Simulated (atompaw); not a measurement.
# Pseudopotential generation for iron (Fe): PAW (atompaw), PBE, scalar-relativistic.

The input file (atompaw 4.2.0.5):

```
Fe 26
GGA-PBE scalarrelativistic loggrid 1500 logderivrange -9 5 351
4 4 3 0 0 0
4 0 1
4 1 0
3 2 7
0 0 0
c
c
v
v
c
v
v
v
2
1.50 1.20 1.40 1.00
n
n
y
0.4
n
modrrkj vanderbiltortho gaussian
3 0 troulliermartins
0.85
1.20
1.45
1.50
1.50
1.50
PWSCFOUT
UPFDX 0.0125d0 UPFXMIN -7.d0 UPFZMESH 26.d0
END
```

Command:

```bash
atompaw < Fe.input > Fe.log
```

The program printed (summary file):

```
[... start of the log left out ...]
   Valence                  :     -328.66379663419309

 PAW parameters:
       lmax =            2
         rc =    1.5054592805377087
        irc =         1021
   rc_shape =    1.2033541374284615
    rc_vloc =    1.4087929072778054
    rc_core =    1.0025999174617228
   Vloc: Norm-conserving Troullier-Martins with l= 3;e=   0.0000E+00
   Projector type: modified RKKJ projectors + Vanderbilt ortho.
   Gaussian compensation charge shape with gausstol =   1.0000E-04

 Number of basis functions     6
 No.   n  nodes  l      Energy         Cp coeff         Occ
  1    3    2    0   -0.6576715E+01 -0.2926430E+02  0.2000000E+01
  2    4    3    0   -0.3127654E+00 -0.3553358E+03  0.1000000E+01
  3    3    1    1   -0.4089828E+01 -0.6795904E-01  0.6000000E+01
  4    4    2    1   -0.6376573E-01  0.1730148E+02  0.0000000E+00
  5    3    0    2   -0.2803753E+00  0.1717694E+01  0.7000000E+01
  6  999    1    2    0.4000000E+00  0.2103164E-01  0.0000000E+00

 Eigenvalues of overlap operator (in the basis of projectors):
    1       -2.48470109E-01
    2       -1.89331619E-02
    3        3.35213394E+00
    4        1.08726500E+01
    5        6.87617393E+02
    6        1.63095651E+03

The overlap operator has at least one negative eigenvalue!
It might be not positive definite...
Program is stopping.
This probably means that your projectors are too similar
or that your PAW basis is incomplete.
Advice: try to change your input parameters (f.i. : reference energies).
```

The run stopped because the overlap operator built from these waves and projectors is not positive definite.

The run took about 14 s on one core of a shared server CPU.
